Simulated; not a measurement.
**Nudged elastic band run: GeH$_{5}$NSi**

The input (input.yaml):

```yaml
crystal:
  periodic: [false, false, false]
  atoms:
    - { symbol: Si, position_ang: [-0.839027, 1.272497, -0.875406] }
    - { symbol: "N", position_ang: [0.270564, 0.131853, -0.687172] }
    - { symbol: Ge, position_ang: [0.726699, -1.027165, 0.630886] }
    - { symbol: H, position_ang: [-1.89835, 1.704407, 0.114649] }
    - { symbol: H, position_ang: [-0.895537, 2.03987, -2.162853] }
    - { symbol: H, position_ang: [-0.149402, -0.887293, 1.909024] }
    - { symbol: H, position_ang: [2.207201, -0.772477, 0.997798] }
    - { symbol: H, position_ang: [0.577852, -2.461684, 0.073064] }
basis:
  gaussian: { orbitals: def2-SVP }
hamiltonian:
  xc: lda
neb:
  order_check: false
  images: 9
  f_tol: 0.03
  max_iterations: 60
  final_atoms:
    - { symbol: Si, position_ang: [-1.53255935, 1.34873329, -0.90311246] }
    - { symbol: "N", position_ang: [0.06706972, 0.74135723, -0.68390413] }
    - { symbol: Ge, position_ang: [0.58516547, -0.63043895, 0.44911732] }
    - { symbol: H, position_ang: [-2.13481038, 0.34335934, 0.13034511] }
    - { symbol: H, position_ang: [0.82615075, 1.1714345, -1.2295126] }
    - { symbol: H, position_ang: [0.22399345, -0.24157249, 1.89655781] }
    - { symbol: H, position_ang: [2.11633578, -0.81234114, 0.30393435] }
    - { symbol: H, position_ang: [-0.15134544, -1.92052378, 0.03656458] }
  initial_path:
    images:
      - { positions_ang: [[-0.839027, 1.272497, -0.875406], [0.270564, 0.131853, -0.687172], [0.726699, -1.027165, 0.630886], [-1.89835, 1.704407, 0.114649], [-0.895537, 2.03987, -2.162853], [-0.149402, -0.887293, 1.909024], [2.207201, -0.772477, 0.997798], [0.577852, -2.461684, 0.073064]] }
      - { positions_ang: [[-0.8995637, 1.28943027, -0.87690258], [0.24770613, 0.20782941, -0.63653839], [0.72585563, -0.99629303, 0.61849984], [-2.0318813, 1.61230634, -0.01768899], [-0.69410003, 1.94149867, -1.98036595], [-0.03638003, -0.84338866, 1.9329185], [2.20666369, -0.8076838, 0.87457107], [0.48169961, -2.4036912, 0.0854965]] }
      - { positions_ang: [[-0.96010039, 1.30636353, -0.87839916], [0.22484825, 0.28380582, -0.58590478], [0.72501226, -0.96542106, 0.60611367], [-2.16541259, 1.52020568, -0.15002698], [-0.49266306, 1.84312735, -1.7978789], [0.07664194, -0.79948432, 1.95681299], [2.20612638, -0.84289061, 0.75134415], [0.38554721, -2.34569839, 0.097929]] }
      - { positions_ang: [[-1.02063709, 1.3232968, -0.87989574], [0.20199038, 0.35978223, -0.53527118], [0.72416889, -0.9345491, 0.59372751], [-2.29894389, 1.42810502, -0.28236496], [-0.29122609, 1.74475602, -1.61539185], [0.18966391, -0.75557999, 1.98070749], [2.20558907, -0.87809741, 0.62811722], [0.28939482, -2.28770559, 0.11036151]] }
      - { positions_ang: [[-1.08117378, 1.34023007, -0.88139232], [0.17913251, 0.43575864, -0.48463757], [0.72332553, -0.90367713, 0.58134135], [-2.43247518, 1.33600437, -0.41470295], [-0.08978912, 1.6463847, -1.43290479], [0.30268587, -0.71167565, 2.00460199], [2.20505175, -0.91330421, 0.50489029], [0.19324243, -2.22971279, 0.12279401]] }
      - { positions_ang: [[-1.14171048, 1.35716334, -0.8828889], [0.15627463, 0.51173506, -0.43400396], [0.72248216, -0.87280516, 0.56895519], [-2.56600648, 1.24390371, -0.54704094], [0.11164785, 1.54801337, -1.25041774], [0.41570784, -0.66777131, 2.02849648], [2.20451444, -0.94851102, 0.38166337], [0.09709004, -2.17171999, 0.13522651]] }
      - { positions_ang: [[-1.21988025, 1.35547733, -0.88693361], [0.13843365, 0.55765949, -0.48398399], [0.69501882, -0.82433192, 0.54498761], [-2.47976726, 1.06379483, -0.41156373], [0.25454843, 1.4726976, -1.24623671], [0.37736496, -0.58253154, 2.00210875], [2.18687871, -0.92127704, 0.36611756], [0.04740294, -2.12148075, 0.11549412]] }
      - { positions_ang: [[-1.29805003, 1.35379132, -0.89097832], [0.12059267, 0.60358393, -0.53396403], [0.66755548, -0.77585868, 0.52102004], [-2.39352804, 0.88368596, -0.27608652], [0.39744901, 1.39738182, -1.24205569], [0.33902208, -0.49729178, 1.97572101], [2.16924298, -0.89404307, 0.35057176], [-0.00228416, -2.07124151, 0.09576174]] }
      - { positions_ang: [[-1.3762198, 1.35210531, -0.89502304], [0.10275169, 0.64950836, -0.58394406], [0.64009215, -0.72738544, 0.49705247], [-2.30728882, 0.70357709, -0.14060931], [0.54034959, 1.32206605, -1.23787466], [0.30067921, -0.41205202, 1.94933328], [2.15160724, -0.86680909, 0.33502596], [-0.05197125, -2.02100227, 0.07602935]] }
      - { positions_ang: [[-1.45438958, 1.3504193, -0.89906775], [0.08491071, 0.6954328, -0.6339241], [0.61262881, -0.67891219, 0.4730849], [-2.2210496, 0.52346821, -0.0051321], [0.68325017, 1.24675028, -1.23369363], [0.26233633, -0.32681225, 1.92294555], [2.13397151, -0.83957511, 0.31948016], [-0.10165835, -1.97076302, 0.05629697]] }
      - { positions_ang: [[-1.53255935, 1.34873329, -0.90311246], [0.06706972, 0.74135723, -0.68390413], [0.58516547, -0.63043895, 0.44911732], [-2.13481038, 0.34335934, 0.13034511], [0.82615075, 1.1714345, -1.2295126], [0.22399345, -0.24157249, 1.89655781], [2.11633578, -0.81234114, 0.30393435], [-0.15134544, -1.92052378, 0.03656458]] }
```

Command:

```bash
$ dft run input.yaml --threads 2 --pin off --max-ram 3072MiB --backend cpu --events-out ev --progress --plain --runs-dir out
```

Output, in part (warnings, iteration lines, the closing report on the highest movable image, with atoms numbered from 0):

```
NEB end point (image 0): max|allowed force component| = 1.880e-2 eV/Å (the criterion of neb.relax_end_points is 1.000e-2)
NEB end point (image 10): max|allowed force component| = 3.500e-3 eV/Å (the criterion of neb.relax_end_points is 1.000e-2)
NEB iter   1: max|band force component| = 1.059e1 eV/Å  barrier→ = 3.7198 eV  barrier← = 4.3511 eV  Δτ_max = 0.1964 Å  (293 SCF iters)
NEB iter   2: max|band force component| = 3.993e0 eV/Å  barrier→ = 2.2395 eV  barrier← = 2.8708 eV  Δτ_max = 0.2000 Å  (260 SCF iters)
NEB iter   3: max|band force component| = 1.907e0 eV/Å  barrier→ = 1.9993 eV  barrier← = 2.6305 eV  Δτ_max = 0.1944 Å  (255 SCF iters)
NEB iter   4: max|band force component| = 6.901e-1 eV/Å  barrier→ = 1.9640 eV  barrier← = 2.5952 eV  Δτ_max = 0.2000 Å  (249 SCF iters)
NEB iter   5: max|band force component| = 1.446e0 eV/Å  barrier→ = 1.8374 eV  barrier← = 2.4686 eV  Δτ_max = 0.1016 Å  (257 SCF iters)
NEB iter   6: max|band force component| = 7.767e-1 eV/Å  barrier→ = 1.7087 eV  barrier← = 2.3400 eV  Δτ_max = 0.1014 Å  (242 SCF iters)
NEB iter   7: max|band force component| = 9.716e-1 eV/Å  barrier→ = 1.7552 eV  barrier← = 2.3864 eV  CI = image 4  Δτ_max = 0.1901 Å  (243 SCF iters)
NEB iter   8: max|band force component| = 2.917e0 eV/Å  barrier→ = 1.9527 eV  barrier← = 2.5839 eV  CI = image 4  Δτ_max = 0.0910 Å  (255 SCF iters)
NEB iter   9: max|band force component| = 6.983e-1 eV/Å  barrier→ = 1.9332 eV  barrier← = 2.5644 eV  CI = image 4  Δτ_max = 0.0459 Å  (242 SCF iters)
NEB iter  10: max|band force component| = 1.479e-1 eV/Å  barrier→ = 1.9299 eV  barrier← = 2.5612 eV  CI = image 4  Δτ_max = 0.0406 Å  (246 SCF iters)
NEB iter  11: max|band force component| = 5.212e-2 eV/Å  barrier→ = 1.9282 eV  barrier← = 2.5594 eV  CI = image 4  Δτ_max = 0.0790 Å  (236 SCF iters)
NEB iter  12: max|band force component| = 7.894e-2 eV/Å  barrier→ = 1.9258 eV  barrier← = 2.5570 eV  CI = image 4  Δτ_max = 0.0395 Å  (243 SCF iters)
NEB iter  13: max|band force component| = 1.059e-1 eV/Å  barrier→ = 1.9244 eV  barrier← = 2.5556 eV  CI = image 4  Δτ_max = 0.0198 Å  (242 SCF iters)
NEB iter  14: max|band force component| = 6.410e-2 eV/Å  barrier→ = 1.9238 eV  barrier← = 2.5550 eV  CI = image 4  Δτ_max = 0.0198 Å  (233 SCF iters)
NEB iter  15: max|band force component| = 4.321e-2 eV/Å  barrier→ = 1.9232 eV  barrier← = 2.5544 eV  CI = image 4  Δτ_max = 0.0099 Å  (230 SCF iters)
NEB iter  16: max|band force component| = 4.369e-2 eV/Å  barrier→ = 1.9229 eV  barrier← = 2.5541 eV  CI = image 4  Δτ_max = 0.0099 Å  (232 SCF iters)
NEB iter  17: max|band force component| = 4.497e-2 eV/Å  barrier→ = 1.9226 eV  barrier← = 2.5539 eV  CI = image 4  Δτ_max = 0.0198 Å  (231 SCF iters)
NEB iter  18: max|band force component| = 5.621e-2 eV/Å  barrier→ = 1.9221 eV  barrier← = 2.5533 eV  CI = image 4  Δτ_max = 0.0396 Å  (228 SCF iters)
NEB iter  19: max|band force component| = 4.465e-2 eV/Å  barrier→ = 1.9213 eV  barrier← = 2.5525 eV  CI = image 4  Δτ_max = 0.0792 Å  (235 SCF iters)
NEB iter  20: max|band force component| = 3.776e-2 eV/Å  barrier→ = 1.9208 eV  barrier← = 2.5521 eV  CI = image 4  Δτ_max = 0.0731 Å  (240 SCF iters)
NEB iter  21: max|band force component| = 6.078e-2 eV/Å  barrier→ = 1.9208 eV  barrier← = 2.5521 eV  CI = image 4  Δτ_max = 0.0265 Å  (239 SCF iters)
NEB iter  22: max|band force component| = 3.871e-2 eV/Å  barrier→ = 1.9207 eV  barrier← = 2.5520 eV  CI = image 4  Δτ_max = 0.0133 Å  (230 SCF iters)
NEB iter  23: max|band force component| = 1.364e-2 eV/Å  barrier→ = 1.9207 eV  barrier← = 2.5519 eV  CI = image 4  Δτ_max = 0.0000 Å  (459 SCF iters)
Total energy: -65822.50055198 eV, -2418.9322791919 hartree
Atom 0 at    -1.170842     1.460405    -0.874856 Å, force    -0.000140     0.000431    -0.000003 eV/Å
Atom 1 at    -0.032149     0.304265    -0.555422 Å, force     0.002985     0.001609     0.001407 eV/Å
Atom 2 at     0.715229    -0.928645     0.566433 Å, force    -0.001289    -0.000385    -0.000440 eV/Å
Atom 3 at    -2.272902     1.861619     0.152451 Å, force    -0.000635    -0.000785    -0.000523 eV/Å
Atom 4 at    -0.043909     1.131299    -1.905876 Å, force    -0.001180    -0.000362    -0.000541 eV/Å
Atom 5 at    -0.075202    -1.010430     1.901534 Å, force     0.000272     0.000266     0.000205 eV/Å
Atom 6 at     2.175981    -0.512770     0.849373 Å, force     0.000137    -0.000692    -0.000152 eV/Å
Atom 7 at     0.703794    -2.305735    -0.133649 Å, force    -0.000150    -0.000082     0.000046 eV/Å
Dipole moment:    -0.091766     0.067544     0.039336 e Å
```

It converged. A structure lower than the last end lies on the path between it and the top, so the climb from that side starts below the end, which may itself be a saddle point or a shallow side well. Neighbouring images differ by up to 1.7 eV, so the band resolves the path poorly. A vibrational analysis at the climbing image gives one clearly imaginary mode, 1344i cm⁻¹: a first-order saddle point. The orbitals stay closed-shell, which can raise the energy where a bond breaks towards radicals; this wasn't checked here.

Final band (atoms are numbered from 1 in the order of the input):

```csv
image,path coordinate (Å),energy (kJ/mol),Si1–H5 (Å),N2–H5 (Å)
0,0.00,0.0,1.50,2.68
1,0.48,1.0,1.50,2.67
2,0.96,22.3,1.49,2.45
3,1.45,109.0,1.49,2.05
4,1.93,185.3,1.56,1.58
5,2.55,21.7,1.89,1.08
6,3.18,-51.8,2.25,1.03
7,3.80,-61.8,2.36,1.03
8,4.42,-61.3,2.36,1.03
9,5.05,-60.8,2.38,1.03
10,5.67,-60.9,2.39,1.03
```

Run time: 120 s on 2 threads of Intel(R) Xeon(R) Platinum 8488C (Sapphire Rapids), with other jobs on the host, peak memory 0.15 GiB.
